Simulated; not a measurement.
Results of a calculation; reference values are marked as such.
Q: All-electron atom: the seaborgium ion Sg2+ in [Rn] 5f14 6d3 7s1. Level of theory: scalar-relativistic Kohn-Sham, LDA (Slater exchange, VWN5 correlation), spin-polarised, spherical densities, finite nucleus; open shells are filled with parallel spins first (spin-orbit coupling, left out, can overturn this in heavy ions); Fermi nuclear charge, rms radius 5.97 fm (estimated from 0.836 A^(1/3) + 0.57 fm); hard spherical wall at 2.5 bohr (a radial shooting solver on a logarithmic mesh with Libxc functionals). Some entries of the table are withheld. Estimate them.

orbital,occ.,eigenvalue (eV),<1/r> (bohr^-1),r(max) (bohr)
1s up,1,-165574.8,163.0,0.006082
1s down,1,-165574.7,163.0,0.006082
2s up,1,-32815.16,38.53,0.03816
2s down,1,-32814.96,38.53,0.03816
2p up,3,-25590.58,29.09,0.03433
2p down,3,-25590.40,29.09,0.03433
3s up,1,-8645.872,13.92,0.1095
3s down,1,-8645.761,13.92,0.1095
3p up,3,-6700.631,11.34,0.1162
3p down,3,-6700.520,11.34,0.1162
3d up,5,-5373.900,10.31,0.09577
3d down,5,-5373.752,10.31,0.09577
4s up,1,-2380.113,6.106,0.2425
4s down,1,-2379.928,6.106,0.2425
4p up,3,-1748.901,5.111,0.2669
4p down,3,-1748.713,5.111,0.2669
4d up,5,-1243.735,4.594,0.2694
4d down,5,-1243.524,4.594,0.2694
4f up,7,-752.7994,4.248,0.2282
4f down,7,-752.5998,4.248,0.2281
5s up,1,-574.4153,2.868,0.4874
5s down,1,-574.0313,2.868,0.4874
5p up,3,-367.5934,2.390,0.5517
5p down,3,-367.2096,2.390,0.5518
5d up,5,-189.3282,2.018,0.6111
5d down,5,-188.8816,2.019,0.6111
6s up,1,-90.2124,1.230,1.005
6s down,1,-88.7063,1.238,1.002
6p up,3,-40.0472,0.9858,1.227
6p down,3,-37.7633,0.9942,1.219
5f up,7,-27.2534,1.505,0.7081
5f down,7,-26.3569,1.515,0.7068
6d up,3,6.6173,0.8434,1.507
6d down,0,9.4999,0.8484,1.497
7s up,1,29.0339,(1),(2)
7s down,0,31.9260,(3),(4)
6f up,0,(5),0.8762,1.758
6f down,0,(6),0.8712,1.754
7p up,0,68.5564,0.9223,1.925
7p down,0,71.1226,0.9183,1.924
7d up,0,120.2560,0.9708,2.009
7d down,0,122.5569,0.9689,2.009

A: 
(1) 7s up <1/r> (bohr^-1): 0.8785
(2) 7s up r(max) (bohr): 1.814
(3) 7s down <1/r> (bohr^-1): 0.8751
(4) 7s down r(max) (bohr): 1.812
(5) 6f up eigenvalue (eV): 59.3466
(6) 6f down eigenvalue (eV): 62.3048

Cost: the run behind this took 0.29 s (wall time) on one thread (processor not recorded).
